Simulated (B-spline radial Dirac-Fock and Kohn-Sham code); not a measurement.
**Successive ionisation energies of nobelium: Dirac-Fock against NIST**

Level of theory: relaxed Dirac-Fock hole states (ΔSCF) with Breit and QED corrections and a finite nucleus; an atomic code on a B-spline grid. Each value is the difference of the configuration-average energies of two neighbouring ions in their tabulated ground configurations. Electron correlation is not included. NIST's values refer to the lowest levels; many for high charge states are themselves semi-empirical or theoretical. Where a p, d or f shell is open in either ion the computed value averages over both j values and all terms, while the table refers to the lowest levels; that difference holds spin-orbit splitting (largest in heavy or highly charged ions), term energies where several electrons share open shells, and correlation, and it can reach 10 % or more.

```csv
ion,configuration,computed (eV),NIST (eV),kind,NIST − computed (eV)
No³²⁺,[Xe] 4f14 5d2,994.3,1010 ± 4,theoretical,+15.70
No³³⁺,[Xe] 4f14 5d1,1031.7,1045 ± 5,theoretical,+13.33
No³⁴⁺,[Xe] 4f14,1263.8,1220 ± 60,theoretical,-43.78
No³⁵⁺,[Kr] 4d10 4f14 5s2 5p5,1304.2,1260 ± 60,theoretical,-44.16
No³⁶⁺,[Kr] 4d10 4f14 5s2 5p4,1344.9,1300 ± 70,theoretical,-44.86
No³⁷⁺,[Kr] 4d10 4f14 5s2 5p3,1385.9,1350 ± 70,theoretical,-35.89
No³⁸⁺,[Kr] 4d10 4f14 5s2 5p2,1427.2,1500 ± 70,theoretical,+72.77
No³⁹⁺,[Kr] 4d10 4f14 5s2 5p1,1468.9,1550 ± 80,theoretical,+81.10
No⁴⁰⁺,[Kr] 4d10 4f14 5s2,1691.4,1680 ± 80,theoretical,-11.41
No⁴¹⁺,[Kr] 4d10 4f14 5s1,1738.9,1730 ± 90,theoretical,-8.86
No⁴²⁺,[Kr] 4d10 4f14,2089.7,1920 ± 100,theoretical,-169.72
No⁴³⁺,[Kr] 4d10 4f13,2167.6,2010 ± 100,theoretical,-157.64
No⁴⁴⁺,[Kr] 4d10 4f12,2246.6,2110 ± 110,theoretical,-136.62
No⁴⁵⁺,[Kr] 4d10 4f11,2326.6,2200 ± 110,theoretical,-126.63
No⁴⁶⁺,[Kr] 4d10 4f10,2407.7,2290 ± 110,theoretical,-117.69
No⁴⁷⁺,[Kr] 4d10 4f9,2489.8,2380 ± 120,theoretical,-109.78
No⁴⁸⁺,[Kr] 4d10 4f8,2572.9,2470 ± 120,theoretical,-102.90
```

Task: Where in this range is the largest relative jump, and why?

Result: From No³³⁺ (1031.7 eV) to No³⁴⁺ (1263.8 eV), a factor of 1.22. The configuration goes from [Xe] 4f14 5d1 to [Xe] 4f14, so the next electron comes out of a deeper subshell.
